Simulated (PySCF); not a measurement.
The numbers below are computed, except where a source is named.
# Si2GeH7O2

Si2GeH7O2 is a small molecule (built as: Ge site whose three back bonds go to OSiH3, OSiH3, H), neutral, doublet. The structure, one conformer, was relaxed in the gas phase by PBE0-D3(BJ)/def2-SVP. No frequency run checks that it is a minimum.

SMILES: [SiH3][O][GeH][O][SiH3]

```xyz
12

Ge   -0.383   -0.761   -1.742
O     1.128   -1.015   -0.842
Si    2.128   -0.141    0.162
O    -1.634   -0.319   -0.561
Si   -1.869    0.755    0.687
H    -0.792   -2.160   -2.292
H     1.738    1.305    0.158
H     3.535   -0.264   -0.318
H     2.032   -0.664    1.556
H    -0.792    0.615    1.716
H    -1.861    2.163    0.184
H    -3.190    0.458    1.310
```
Atom numbers follow the order of the file, from 1.

EPR values by unrestricted B3LYP, IGLO-III on O Si, def2-TZVP-core on Ge, pcH-1 on H (-core: s and p functions uncontracted, three tight s functions added).

Task: Predict g and the largest hyperfine couplings. Where does the spin sit?

Result: g = 1.9938, 1.9990, 2.0025. The spin sits on Ge1 (67 %, bonded to 2 O + 1 H) by Mulliken populations.
| atom | isotope | isotropic (MHz) | dipolar, principal values (MHz) |
| --- | --- | --- | --- |
| Ge1 | 73Ge | -341.5 | -49.2, 23.7, 25.5 |
| H6 | 1H | 325.4 | -3.5, -0.4, 3.9 |
| O4 | 17O | -28.7 | -35.3, 17.6, 17.7 |
| O2 | 17O | -24.8 | -35.2, 17.5, 17.7 |
| H9 | 1H | 5.5 | -1.1, -0.9, 2.0 |
| H12 | 1H | 5.1 | -1.1, -0.9, 2.0 |

Task: How do the isotropic couplings move with BHandHLYP?

Result: Ge1 -341.5 to -361.3 MHz, H6 325.4 to 320.7 MHz, O4 -28.7 to -33.8 MHz, O2 -24.8 to -30.1 MHz.

Hyperfine couplings lack scalar relativity, which matters from Cu on.

Cost: two timed runs behind this (inputs of 12 atoms) took 3.3 min of wall time each, on one thread of AMD EPYC 7R43. The hosts were shared with other jobs, which can slow a run.
